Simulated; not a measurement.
A set of 12 reactions (substitution), with CCSD(T)/CBS values in kJ/mol:

```json
{"reaction": "`CCCNC` + `FCSS` → `CSSCF` + `CCCN`", "ΔE": "-35.6"}
{"reaction": "`BC(C)Cl` + `O[SiH3]` → `BC(C)O[SiH3]` + HCl", "ΔE": "48.7"}
{"reaction": "`C[SiH2]SCF` + `FC1BN1` → `CN1BC1F` + `FCS[SiH3]`", "ΔE": "60.8"}
{"reaction": "`CCOB(C)F` + `C=C([SiH3])S` → `C=C([SiH3])SC` + `CCOBF`", "ΔE": "55.0"}
{"reaction": "`C=C(O)Cl` + `[SiH3]S` → `C=C(Cl)S[SiH3]` + H₂O", "ΔE": "-23.5"}
{"reaction": "`CS[SiH3]` + `[CH3][Zr]([OH])([I])[I]` → `C[O][Zr]([CH3])([I])[I]` + `[SiH3]S`", "ΔE": "26.6"}
{"reaction": "`FC#C[SeH]` + H–F → `FC#CF` + H₂Se", "ΔE": "122.3"}
{"reaction": "`CC(C)(C)Cl` + `NB(O)O` → `COB(N)O` + `CC(C)Cl`", "ΔE": "66.1"}
{"reaction": "`CO[SiH](Cl)OC` + `N[SiH2]C=O` → `CN[SiH2]C=O` + `CO[SiH](O)Cl`", "ΔE": "-19.9"}
{"reaction": "`C[SiH]1[CH2][SnH2]1` + `C[Si](N)(O)F` → `CO[Si](C)(N)F` + `[CH2]1[SiH2][SnH2]1`", "ΔE": "103.0"}
{"reaction": "`[CH3][GeH2][SiH2]Cl` + `[CH3][GeH2][SeH]` → `[CH3][GeH2][Se]C` + `Cl[SiH2][GeH3]`", "ΔE": "37.7"}
{"reaction": "`C/N=C\\CCl` + H–F → `C/N=C\\F` + `CCl`", "ΔE": "6.7"}
```

Program: an electronic-structure code. Geometries: PBE0-D4/def2-TZVP. ΔE: electronic, gas phase. CCSD(T)/CBS adds triple-zeta CCSD(T) − MP2 to the extrapolated MP2 energy (def2 sets, frozen cores). This one scheme is used for every species. Double bonds are as drawn, so ΔE can hold a change between cis and trans. Functionals use def2-TZVPP. B3LYP here is the variant with VWN-RPA as its local correlation; programs differ in this. def2 core potentials past Kr. For Ge, I, Se, Sn, Zr outer-core shells are correlated without core-valence functions, which leaves a few kJ/mol of doubt a bond. Scalar relativity is left out up to krypton. One conformer a species, not always the lowest. Close contacts that the SMILES don't draw, and that count in the energies: Cl···B 2.13 Å in `BC(C)Cl`.

(1) Give the mean, mean absolute and largest difference (level minus CCSD(T)/CBS, kJ/mol) for: r2SCAN-D4, B3LYP-D4, ωB97X-V, ωB97M-V, B2PLYP, PBE, r2SCAN, MP2/def2-TZVPP, SCS-MP2/def2-TZVPP, CCSD/def2-TZVPP, CCSD(T)/def2-TZVPP, SCS-MP2/def2-QZVPP, HF/CBS(def2), CCSD/CBS(def2). (Best estimate.)

The largest T1 diagnostic in the set is 0.014, for `C[O][Zr]([CH3])([I])[I]` (customary mark 0.02).

CCSD(T)/CBS is a level of theory with its own doubt, and the functionals carry their triple-zeta basis error, so these figures describe this set and don't rank the functionals.

## Answers

(1) The program gave:
```json
{"level": "r2SCAN-D4", "mean": "-1.1", "mean absolute": "5.9", "largest": "-20.6"}
{"level": "B3LYP-D4", "mean": "-4.6", "mean absolute": "7.2", "largest": "-15.9"}
{"level": "ωB97X-V", "mean": "-3.6", "mean absolute": "7.7", "largest": "-18.8"}
{"level": "ωB97M-V", "mean": "-1.3", "mean absolute": "5.2", "largest": "-15.6"}
{"level": "B2PLYP", "mean": "-2.7", "mean absolute": "5.8", "largest": "-16.7"}
{"level": "PBE", "mean": "-2.9", "mean absolute": "8.1", "largest": "-21.4"}
{"level": "r2SCAN", "mean": "-1.1", "mean absolute": "6.5", "largest": "-22.5"}
{"level": "MP2/def2-TZVPP", "mean": "2.2", "mean absolute": "3.5", "largest": "13.1"}
{"level": "SCS-MP2/def2-TZVPP", "mean": "-1.2", "mean absolute": "3.2", "largest": "-6.2"}
{"level": "CCSD/def2-TZVPP", "mean": "-1.4", "mean absolute": "5.5", "largest": "12.8"}
{"level": "CCSD(T)/def2-TZVPP", "mean": "-1.0", "mean absolute": "3.4", "largest": "8.2"}
{"level": "SCS-MP2/def2-QZVPP", "mean": "-0.7", "mean absolute": "1.7", "largest": "5.8"}
{"level": "HF/CBS(def2)", "mean": "-7.4", "mean absolute": "15.3", "largest": "32.5"}
{"level": "CCSD/CBS(def2)", "mean": "-0.5", "mean absolute": "2.1", "largest": "-5.6"}
```

Wall-clock times of runs on species here (2 to 16 atoms): PBE0-D4/def2-TZVPP single point (46 runs), 0.15 to 14 s each on 2 to 4 threads, plus one NVIDIA H100 GPU for 5 of the runs; r2SCAN-D4/def2-TZVPP single point (46 runs), 0.45 to 20 s each on 2 to 4 threads, plus one NVIDIA H100 GPU for 5 of the runs; B97M-V/def2-TZVPP single point (34 runs), 0.45 to 24 s each on 2 to 4 threads, plus one NVIDIA H100 GPU for 2 of the runs; wB97M-V/def2-TZVPP single point (46 runs), 0.55 to 32 s each on 2 to 4 threads, plus one NVIDIA H100 GPU for 5 of the runs; PBE0-D4/def2-TZVP relaxation (46 runs), 0.65 s to 4.6 min each on 2 to 4 threads, plus one NVIDIA H100 GPU for 6 of the runs; PBE0-D4/def2-TZVP vibrational analysis (33 runs), 0.8 s to 9.2 min each on 2 to 4 threads, plus one NVIDIA H100 GPU for one of the runs. They ran on various AMD EPYC, Arm Neoverse and Intel Xeon processors (where recorded). Some hosts and some GPUs were shared, so the times are rough. The program was a development build.
